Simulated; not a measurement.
The gradient vanishes at this geometry of [TiOCl]+ (point group C∞v).

```xyz
3

Ti     0.0000     0.0000     0.2100
O      0.0000     0.0000     1.8098
Cl     0.0000     0.0000    -2.0197
```
Charge +1, spin multiplicity 1.

Question: A frequency calculation with PBE/def2-TZVP, restricted follows. What does it show?

Answer: Saddle of order 2, 316i, 316i cm⁻¹. Harmonic wavenumbers (cm⁻¹): 316i, 316i, 436, 1051. The lowest imaginary mode moves mainly O2, Ti1. Stepping along it and relaxing lowers the energy by 1.42 eV: the bonds are kept, in a shape that is bent, 108° (that point against this one: Cl–Ti 2.14 against 2.23 Å; sorted bond angles differing by up to 72°), and the point group is then Cs (minimum).
